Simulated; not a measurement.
# Worked example: the barrier

An elementary step of C₂H₉ClSi, singlet (C₂H₈Si (C[SiH2]C) + HCl → CH₅ClSi ([CH3][SiH2][Cl]) + CH₄; bonds formed: Si1–Cl7, C2–H6; bonds broken: Si1–C2, H6–Cl7). “Start” is the structure reached by relaxing down from the saddle towards the reactants; PBE0-D4/def2-TZVP structures. The saddle:

Si1  (-0.034, -0.780, 0.050)
C2  (0.416, 0.842, 1.387)
H3  (-0.952, -1.758, 0.657)
H4  (1.335, -1.262, 0.426)
C5  (0.051, -0.436, -1.769)
H6  (-0.678, 0.738, 0.802)
Cl7  (-2.251, 0.640, -0.003)
H8  (0.643, 0.187, 2.225)
H9  (1.309, 1.139, 0.840)
H10  (-0.050, 1.751, 1.786)
H11  (0.276, 0.619, -1.938)
H12  (-0.909, -0.641, -2.241)
H13  (0.844, -1.039, -2.221)
(Å)

Computed with an electronic-structure code (basis: def2-TZVPP and def2-QZVPP); correlated methods freeze the cores.

Energies in eV:

| quantity | saddle | start |
| --- | --- | --- |
| Hartree–Fock, triple zeta (X = 3) | -22569.03224 | -22571.34587 |
| Hartree–Fock, quadruple zeta (X = 4) | -22569.75131 | -22572.05463 |
| MP2 correlation, X = 3 | -19.68952 | -19.13140 |
| MP2 correlation, X = 4 | -21.16256 | -20.55177 |
| CCSD(T) correlation, X = 3 | -22.18330 | -21.73104 |

Q: Work out the barrier at the basis limit: extrapolate Hartree–Fock as E(X) = E∞ + A exp(−7.88 √X) and the MP2 correlation as E(X) = E∞ + B X^−2.97 (the exponents that Neese and Valeev fitted for def2-TZVPP and QZVPP), then add CCSD(T) − MP2 in triple zeta.

A: Each step is linear, so take the differences first (saddle − start): Hartree–Fock 2.31363 (X = 3) and 2.30332 (X = 4); MP2 correlation -0.55812 and -0.61079; CCSD(T) correlation -0.45226.
Two points give E∞ = E(4) + w [E(4) − E(3)], with w = 1/(exp(7.88 (2 − √3)) − 1) = 0.1377 for Hartree–Fock and w = 1/((4/3)^2.97 − 1) = 0.7407 for the correlation.
Hartree–Fock: 2.30332 + 0.1377 × (-0.01031) = 2.3019 eV.
MP2 correlation: -0.61079 + 0.7407 × (-0.05267) = -0.6498 eV.
CCSD(T) − MP2: -0.45226 − (-0.55812) = 0.1059 eV.
Sum: 2.3019 + (-0.6498) + 0.1059 = 1.7580 eV, or 40.54 kcal/mol. Plain CCSD(T) in triple zeta gives 1.8614 eV, so the larger basis shifts the result by -0.1034 eV.

T1 diagnostic: at most 0.011.

Labels in which every atom is bracketed show which atoms are joined, not bond orders.

For scale, one of the runs: CCSD(T)/def2-TZVPP, 272 basis functions, launched by `dft run in.yaml --threads 8 --pin off --events-out ev --progress --plain --max-ram 19148MiB`. Hardware: 8 CPU threads of an Arm Neoverse V2, shared host. Wall time 86 s; peak host memory 6.9 GiB.
